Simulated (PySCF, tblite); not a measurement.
Compound: C5H11NOSi2.
Geometry (GFN2-xTB, Å), atoms numbered from 1 in this order:
```xyz
20
C5H11NOSi2 angstrom
C     -2.4669   -1.4333    0.3788
C     -2.3883   -0.2274    0.9127
C     -2.0786    1.0125    0.1414
Si    -0.2327    1.4797    0.3061
C      0.8167   -0.0241   -0.2974
C      0.4595   -0.4037   -1.6316
N      0.1567   -0.6701   -2.7036
O      2.1524    0.4250   -0.1999
Si     3.5235   -0.4215   -0.4247
H     -2.6791   -2.3075    0.9700
H     -2.3289   -1.5922   -0.6786
H     -2.5258   -0.0935    1.9779
H     -2.6927    1.8365    0.5022
H     -2.3151    0.8573   -0.9128
H      0.1672    1.6989    1.6983
H      0.1084    2.6285   -0.5322
H      0.6639   -0.8985    0.3498
H      3.6220   -0.9394   -1.7886
H      4.4644    0.6388   -0.1082
H      3.5680   -1.5552    0.5057
```

Computed with PBE0/pcSseg-1 in PySCF (dipole) on a GFN2-xTB geometry, gas phase.

Take the most abundant isotopes and a rigid rotor. The values belong to one conformer with, in the numbering `[CH2:1]=[CH:2][CH2:3][SiH2:4][C@@H:5]([C:6]#[N:7])[O:8][SiH3:9]`, C1–C2–C3–Si4 -98°, C2–C3–Si4–C5 57°, C3–Si4–C5–C6 56°, Si4–C5–O8–Si9 173°.

Q: What are A, B and C (MHz)?

A: Ia = 273.54, Ib = 797.23, Ic = 881.60 u·Å²; 505379 MHz·u·Å²/I gives A = 1848, B = 633.9, C = 573.3 MHz.

Q: Classify the top.

A: A near-prolate asymmetric top. Ray's parameter κ = (2B − A − C)/(A − C) = -0.905; −1 is the prolate and +1 the oblate limit.

Q: Is it planar, by Δ = Ic − Ia − Ib?

A: Not planar: Δ = Ic − Ia − Ib = -189.17 u·Å². For a rigid frame Δ = −2 Σ m c², so Σ m c² = 94.58 u·Å² lies off the ab plane: 19.76 from hydrogen and 74.83 from heavier atoms. The atom farthest from that plane is 2.29 Å away.

Q: List the rotational levels J(Ka,Kc) to J = 5 (MHz).

A: Above 0(0,0):
J = 1: 1(0,1) 1207, 1(1,1) 2421, 1(1,0) 2482
J = 2: 2(0,2) 3619, 2(1,2) 4775, 2(1,1) 4957, 2(2,1) 8597, 2(2,0) 8600
J = 3: 3(0,3) 7232, 3(1,3) 8304, 3(1,2) 8668, 3(2,2) 12219, 3(2,1) 12230, 3(3,1) 18440, 3(3,0) 18440
J = 4: 4(0,4) 12039, 4(1,4) 13007, 4(1,3) 13613, 4(2,3) 17046, 4(2,2) 17079, 4(3,2) 23273, 4(3,1) 23274, 4(4,1) 31977, 4(4,0) 31977
J = 5: 5(0,5) 18031, 5(1,5) 18882, 5(1,4) 19790, 5(2,4) 23077, 5(2,3) 23154, 5(3,3) 29316, 5(3,2) 29318, 5(4,2) 38018, 5(4,1) 38018, 5(5,1) 49210, 5(5,0) 49210

Q: Which types of transition are allowed, and where do some lines up to J = 2 fall?

A: The dipole components are |μa| = 0.57 D, |μb| = 2.42 D, |μc| = 1.88 D. Intensities carry the squares of the components, which stand as 0.06 : 1.00 : 0.61 (a : b : c). Some lines, for components of 0.1 D or more:

```json
{"type": "c", "branch": "Q", "J(Ka,Kc)": "2(1,2) ← 2(0,2)", "MHz": "1155", "lower level (cm⁻¹)": "0.121"}
{"type": "b", "branch": "R", "J(Ka,Kc)": "2(0,2) ← 1(1,1)", "MHz": "1198", "lower level (cm⁻¹)": "0.081"}
{"type": "a", "branch": "R", "J(Ka,Kc)": "1(0,1) ← 0(0,0)", "MHz": "1207", "lower level (cm⁻¹)": "0.000"}
{"type": "c", "branch": "Q", "J(Ka,Kc)": "1(1,1) ← 1(0,1)", "MHz": "1214", "lower level (cm⁻¹)": "0.040"}
{"type": "b", "branch": "Q", "J(Ka,Kc)": "1(1,0) ← 1(0,1)", "MHz": "1274", "lower level (cm⁻¹)": "0.040"}
{"type": "b", "branch": "Q", "J(Ka,Kc)": "2(1,1) ← 2(0,2)", "MHz": "1337", "lower level (cm⁻¹)": "0.121"}
{"type": "a", "branch": "R", "J(Ka,Kc)": "2(1,2) ← 1(1,1)", "MHz": "2354", "lower level (cm⁻¹)": "0.081"}
{"type": "c", "branch": "R", "J(Ka,Kc)": "1(1,0) ← 0(0,0)", "MHz": "2482", "lower level (cm⁻¹)": "0.000"}
{"type": "b", "branch": "R", "J(Ka,Kc)": "2(1,2) ← 1(0,1)", "MHz": "3567", "lower level (cm⁻¹)": "0.040"}
{"type": "c", "branch": "Q", "J(Ka,Kc)": "2(2,1) ← 2(1,1)", "MHz": "3641", "lower level (cm⁻¹)": "0.165"}
{"type": "b", "branch": "Q", "J(Ka,Kc)": "2(2,0) ← 2(1,1)", "MHz": "3643", "lower level (cm⁻¹)": "0.165"}
{"type": "c", "branch": "R", "J(Ka,Kc)": "2(1,1) ← 1(0,1)", "MHz": "3749", "lower level (cm⁻¹)": "0.040"}
{"type": "b", "branch": "R", "J(Ka,Kc)": "2(2,1) ← 1(1,0)", "MHz": "6116", "lower level (cm⁻¹)": "0.083"}
{"type": "c", "branch": "R", "J(Ka,Kc)": "2(2,0) ← 1(1,0)", "MHz": "6118", "lower level (cm⁻¹)": "0.083"}
{"type": "b", "branch": "R", "J(Ka,Kc)": "2(2,0) ← 1(1,1)", "MHz": "6179", "lower level (cm⁻¹)": "0.081"}
```

Its GFN2-xTB frequencies are all real (lowest 26 cm⁻¹). No vibrational averaging or centrifugal distortion is included, and the geometry carries the error of its method. A rigid rotor knows nothing of internal rotation, which can split or shift real lines. Quadrupole hyperfine structure (14N) is left out.

Wall time with 20 atoms in the input: PBE0/pcSseg-1 NMR shielding in PySCF, 55 s, on one thread of Arm Neoverse V1. Time covers all that its run computed. The hosts were shared with other jobs, which can slow a run.
